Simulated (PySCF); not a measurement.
**Ionisation energy of Es⁸⁹⁺ by level of theory**

Es⁸⁹⁺ [Ne] (1S) → Es⁹⁰⁺ [He] 2s2 2p5 (2P), as a difference of total energies. Computed with PySCF 2.14 in an uncontracted even-tempered set (15 s from 82 bohr⁻², ratio 2.5; 12 p from 110 bohr⁻², ratio 2.5; 5 d from 400 bohr⁻², ratio 2.7; 4 f from 610 bohr⁻², ratio 2.7), with scalar relativity by spin-free X2C-1e. Correlated levels: nothing frozen; virtual orbitals above 40 to 60 times the deepest correlated orbital energy dropped. The calculations carry no spin-orbit coupling.

| method | ionisation energy (eV) |
| --- | --- |
| UHF | 31286.4 |
| LDA | 31275.6 |
| PBE | 31279.2 |
| PBE0 | 31281.5 |
| r2SCAN | 31288.4 |
| MN15 | 31297.1 |
| revPBE | 31278.4 |
| MP2 (all electrons) | 31288.5 |
| SCS-MP2 (all electrons) | 31288.2 |

Question: How much does correlation contribute at MP2 (all electrons)?

Answer: 31288.5 − (31286.4) = 2.1 eV, measured against UHF.

A first-order spin-orbit estimate (lowest level to lowest level, LS coupling) adds -1615.7 eV.

For this ion Breit and QED terms and the two-electron picture change, all absent here, outweigh the differences among the correlated methods.

For comparison: 29700 ± 300 eV (theoretical estimate listed by NIST; NIST Atomic Spectra Database, ionization energies).
